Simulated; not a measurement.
B+, 4 electrons, occupied as 1s1.5 2s2 2p0.5 (fractional occupations, a model configuration). Calculated with a radial shooting solver on a logarithmic mesh with Libxc functionals: scalar-relativistic Kohn-Sham, LDA (Slater exchange, Perdew-Zunger correlation), spin-unpolarised, spherical densities, finite nucleus; Fermi nuclear charge, rms radius 2.406 fm.

Normalised radial functions P(r) = r R(r), r in bohr:

```
   r/bohr * 1s (the largest magnitude, 1.58, reaches the edge; | marks zero)
  0.02257 |              *
  0.03083 |                   *
  0.04179 |                        *
  0.05664 |                              *
  0.07676 |                                      *
    0.104 |                                             *
    0.141 |                                                   *
   0.1911 |                                                      *
    0.259 |                                                     *
   0.3509 |                                              *
   0.4756 |                                   *
   0.6446 |                     *
   0.8736 |          *
    1.184 |   *
    1.605 |*
    2.175 *
    2.947 *
    3.994 *
    5.413 *
```

1s: eigenvalue -212.32 eV, 0 radial nodes, <r> = 0.321 bohr, 90 % of the charge inside 0.576 bohr.

Cost: the calculation behind this needed 0.02 s of wall time on one thread (processor not recorded).
